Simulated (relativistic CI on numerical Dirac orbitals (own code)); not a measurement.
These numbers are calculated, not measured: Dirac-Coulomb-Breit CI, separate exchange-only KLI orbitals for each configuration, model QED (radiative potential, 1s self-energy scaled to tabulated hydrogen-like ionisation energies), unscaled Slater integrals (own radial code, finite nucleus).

The strongest absorption lines from the ground level of an ion, among the configurations computed and to levels below about 364 eV (vacuum wavelength in nm, gf): 3.9515 (4.3), 4.1176 (6.6), 5.5784 (9.6), 5.6606 (4.1), 5.9787 (3.3), 6.7492 (1.6), 6.8798 (2.2), 7.0338 (1.7).

(1) Which ion is it?
A. Rf34+
B. Bh37+
C. Md31+
D. Rf32+

Answers

(1) A. Rf34+ has 70 electrons and the ground level 5s2 5p6 5d2 3F_2; the strongest line goes to 5s2 5p6 5d 5f 3G°_3. The pattern of lines fixes the number of electrons, and along that sequence the line energies rise steadily with the charge (about as its square where n changes within one kind of shell, about linearly where n is kept but much faster in heavy ions where fine structure, which grows about as Z⁴, sets the gap, and irregularly where shells cross), which fixes Z. Configurations outside the model, such as inner-shell arrays, can give stronger lines. At this charge energies of transitions that change n are usually good to better than 1 %, and those within a shell (Δn = 0) to a few per cent. Terms inside the open d or f shell come out 10 to 20 % too wide with unscaled integrals.

LS names give the leading component of a level, which can be under half, so a name can repeat, a term be missing and a line seem to break the LS rules.

Time and hardware: the run behind this took 1.7 s (wall time) on one thread of Arm Neoverse V2. The host was shared with other jobs.
